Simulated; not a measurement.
Consider the ligand exchange at the Si–S bond: `C[SiH](F)[SiH2]S` + NH₃ → `C[SiH](F)[SiH2]N` + H₂S.

Computed with an electronic-structure code on PBE0-D4/def2-TZVP structures; ΔE is electronic, products minus reactants. CBS: MP2 limit from def2 TZ/QZ plus the TZ coupled-cluster correction, frozen cores. This one scheme is used for every species. Functionals use def2-TZVPP. B3LYP here is the variant with VWN-RPA as its local correlation; programs differ in this. One conformer a species, not always the lowest.

**Question.** Is it downhill or uphill in electronic energy at CCSD(T)/CBS, and by how much? (An estimate is asked.)

**Answer.** The calculation gave: Uphill: ΔE = +0.21 eV.

**Question.** What do these levels give: PBE-D4, r2SCAN-D4, B3LYP, CCSD(T)/def2-TZVPP, MP2/def2-QZVPP, CCSD/CBS(def2)? (Best estimate.)

**Answer.** The program gave: PBE-D4 0.29, r2SCAN-D4 0.24, B3LYP 0.15, CCSD(T)/def2-TZVPP 0.18, MP2/def2-QZVPP 0.22, CCSD/CBS(def2) 0.18 eV.

Largest T1 diagnostic among the species: 0.012.

The D4 term adds +0.04 eV with B3LYP and +0.02 eV with PBE0; it sums over pairs of atoms, weighted by their polarisabilities, and B3LYP, whose exchange is more repulsive, gets the larger term. In def2-TZVPP, CCSD(T) changes the Hartree–Fock value by +0.09 eV (the triples alone add +0.03 eV) and MP2 changes it by +0.12 eV.

Wall times of runs on species here (3 to 13 atoms): PBE0-D4/def2-TZVPP single point (4 runs), 0.25 to 4.3 s each; CCSD(T)/def2-TZVPP single point (4 runs), 0.3 s to 4.4 min each. They ran on 2 to 4 threads of various AMD EPYC, Arm Neoverse and Intel Xeon processors (where recorded). Some hosts were shared with other jobs. The program was a development build.
